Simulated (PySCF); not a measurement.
Highest harmonic wavenumber (cm⁻¹) of eight silicon and germanium compounds: PBE-D3(BJ) beside B3LYP-D3(BJ), computed with PySCF for isolated molecules in the bases named; differences from unrounded values. The eight are the first of their class met in an unordered collection, after screening for sound electronic states; none was chosen by its value. Each level has its own optimised geometry.

| molecule | basis | B3LYP-D3(BJ) |
|---|---|---|
| CH₆Si, SMILES [SiH3]C | def2-TZVP | 3107 |
| Si(H)(SeH)3 (H4Se3Si), SMILES [SeH][SiH]([SeH])[SeH] | def2-SVP | 2410 |
| CH8ClN3Si, SMILES NC[Si](N)(N)Cl | def2-SVP | 3690 |
| C2H8OSSi, SMILES S[Si](O)(C)C | def2-SVP | 3866 |
| Si(CCH)(Cl)2(OMe) (C3H4Cl2OSi), SMILES C#C[Si](Cl)(Cl)OC | def2-SVP | 3455 |
| C2H9BO2Si, SMILES C[SiH2]CB(O)O | def2-SVP | 3892 |
| Si(Cl)(Br)(OH)(OMe) (CH4BrClO2Si), SMILES CO[Si](O)(Cl)Br | def2-SVP | 3874 |
| C3H8O2Si, SMILES C[C@H]1OC[Si@@H]1O | def2-SVP | 3873 |

**Question.** Estimate the PBE-D3(BJ) values and say how PBE-D3(BJ) differs from B3LYP-D3(BJ) over the set. (Estimate from the structure and the level; the computed values follow.)

**Answer.** 
```tsv
molecule	PBE-D3(BJ)	difference
CH₆Si, SMILES [SiH3]C	3061	-46
Si(H)(SeH)3 (H4Se3Si), SMILES [SeH][SiH]([SeH])[SeH]	2357	-53
CH8ClN3Si, SMILES NC[Si](N)(N)Cl	3608	-82
C2H8OSSi, SMILES S[Si](O)(C)C	3755	-111
Si(CCH)(Cl)2(OMe) (C3H4Cl2OSi), SMILES C#C[Si](Cl)(Cl)OC	3389	-66
C2H9BO2Si, SMILES C[SiH2]CB(O)O	3784	-108
Si(Cl)(Br)(OH)(OMe) (CH4BrClO2Si), SMILES CO[Si](O)(Cl)Br	3764	-111
C3H8O2Si, SMILES C[C@H]1OC[Si@@H]1O	3763	-110
```
PBE-D3(BJ) lies below B3LYP-D3(BJ) in 8 and above it in 0 of the eight; the mean signed difference is -86 and the largest -111 cm⁻¹.
